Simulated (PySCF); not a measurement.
Two species compared at the same levels of theory.

First species: C₃H₁₂BPSi.
SMILES: `CCB(C)P[SiH3]`

Second species: In(NH2tBu)H3, C4H14InN.
SMILES: `[H][In]([H])([H])<-[NH2]C(C)(C)C`

Levels: CAM-B3LYP/def2-SVPD for HOMO energy, LUMO energy, HOMO–LUMO gap and static isotropic polarisability; TDDFT CAM-B3LYP/def2-SVPD for lowest singlet excitation; TDA CAM-B3LYP/def2-SVPD for lowest triplet excitation (Tamm–Dancoff). Geometries: PBE0-D3(BJ)/def2-SVP. Each structure is a single optimised conformer of the isolated species (atoms past krypton carry core potentials, spin–orbit coupling is left out); the electronic structure was computed with PySCF and density fitting.

The conformers computed, where there is a choice (atom-mapped SMILES and torsion angles):
- `[CH3:1][CH2:2][B:3]([CH3:4])[PH:5][SiH3:6]`: C1–C2–B3–C4 16°, C2–B3–P5–Si6 -124°

```csv
property,column X,column Y
HOMO energy,-8.57 eV,-8.31 eV
LUMO energy,0.46 eV,0.11 eV
HOMO–LUMO gap,9.03 eV,8.42 eV
lowest singlet excitation,6.16 eV,5.06 eV
lowest triplet excitation (Tamm–Dancoff),5.77 eV,4.31 eV
static isotropic polarisability,102.7 au,108.6 au
```

Question: Which column belongs to which species?

Answer: Column X is the second species and column Y the first. The first has 18 atoms and 64 electrons, the second 20 and 94.

Question: How does each property change from the first species to the second?

Answer: HOMO energy -0.26 eV; LUMO energy +0.35 eV; HOMO–LUMO gap +0.61 eV; lowest singlet excitation +1.10 eV; lowest triplet excitation (Tamm–Dancoff) +1.46 eV; static isotropic polarisability -5.9 au.

On the first: S1 lies 3.36 eV below the HOMO–LUMO gap; its leading configuration is HOMO→LUMO, weight 0.87. The vertical singlet–triplet gap S1 − T1 is 0.75 eV (TDDFT singlet less Tamm–Dancoff triplet; S1: HOMO→LUMO, weight 0.87; T1: HOMO→LUMO, weight 0.92).

On the second: The principal polarisabilities are 98.0, 99.1 and 110.9 au; their mean is the isotropic value. No computed singlet falls in the visible range (750 to 380 nm, 1.65 to 3.26 eV); S1 lies 2.90 eV above its blue end. Atoms past krypton carry effective core potentials; spin–orbit coupling is left out.

Cost: of two timed runs behind this (TDDFT CAM-B3LYP/def2-SVPD; inputs of 18 to 20 atoms), the shorter needed 92 s of wall time and the longer 3.2 min, on one thread of Arm Neoverse V1. The hosts were shared with other jobs, which can slow a run.
